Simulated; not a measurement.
Pa V, configuration [Rn] 5f1 (the NIST ground configuration). Method: Dirac Kohn-Sham, PBEsol, spin-unpolarised, spherical densities, finite nucleus; open shells are shared between the two j in proportion to 2j + 1; Fermi nuclear charge, rms radius 5.6995 fm; computed with a radial shooting solver on a logarithmic mesh with Libxc functionals.

Radial electron density D(r) = 4 pi r^2 rho(r):

r (bohr),D(r) (e/bohr)
0.0007431,14.45
0.0008582,17.60
0.0009912,21.35
0.001154,26.07
0.001333,31.34
0.001539,37.47
0.001792,44.96
0.002069,53.04
0.00239,62.08
0.002782,72.58
0.003213,83.25
0.00371,94.35
0.004319,106.1
0.004988,116.6
0.005761,126.0
0.006707,133.8
0.007746,138.6
0.008945,140.3
0.01041,138.9
0.01203,134.9
0.01389,129.6
0.01617,124.8
0.01867,123.2
0.02157,126.4
0.02511,135.8
0.029,149.1
0.03349,163.2
0.03898,173.7
0.04502,175.1
0.05199,167.3
0.06053,153.5
0.0699,143.1
0.08073,142.8
0.09398,153.9
0.1085,166.7
0.1254,169.0
0.1459,152.6
0.1685,126.6
0.1946,107.0
0.2266,105.3
0.2617,116.1
0.3022,121.6
0.3518,108.7
0.4063,83.13
0.4692,58.56
0.5463,43.89
0.6309,38.88
0.7286,35.35
0.8482,28.90
0.9796,21.49
1.131,15.56
1.317,11.76
1.521,9.386
1.757,7.074
2.045,4.509
2.362,2.424
2.727,1.048
3.175,0.3344
3.667,0.08668
4.235,0.01665
4.93,0.002022
5.694,0.0001881

D(r) has 4 maxima, at r = 0.00902, 0.0429, 0.119, 0.297 bohr, and minima at 0.0184, 0.0757, 0.213 bohr, inside which lie 2.07, 10.95, 30.18 electrons.

The calculation behind this took 0.17 s (wall time) on one thread (processor not recorded).
